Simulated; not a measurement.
All-electron atom: Nd2+ in [Xe] 4f4. Calculated with a radial shooting solver on a logarithmic mesh with Libxc functionals: Dirac Kohn-Sham, B86b exchange with PBE correlation, spin-unpolarised, spherical densities, point nucleus; open shells fill j = l - 1/2 first.

Spin-orbit splittings of the eigenvalues, e(l+1/2) - e(l-1/2), with zeta = 2 splitting/(2l+1) and mean radii in bohr:

| shell | occ. | splitting (eV) | zeta (eV) | <r> j=l-1/2 | <r> j=l+1/2 |
|---|---|---|---|---|---|
| 2p | 6 | 520.2 | 346.8 | 0.08421 | 0.09063 |
| 3p | 6 | 103.8 | 69.23 | 0.2556 | 0.2680 |
| 3d | 10 | 22.44 | 8.978 | 0.2394 | 0.2433 |
| 4p | 6 | 22.49 | 14.99 | 0.6239 | 0.6521 |
| 4d | 10 | 3.971 | 1.588 | 0.7017 | 0.7118 |
| 4f | 4 | 0.4068 | 0.1162 | 1.080 | 1.097 |
| 5p | 6 | 3.048 | 2.032 | 1.656 | 1.742 |
| 5d | 0 | 0.2525 | 0.1010 | 2.577 | 2.619 |
| 6p | 0 | 0.4373 | 0.2915 | 4.337 | 4.507 |

Cost: the run behind this took 0.24 s of wall time on one thread (processor not recorded).
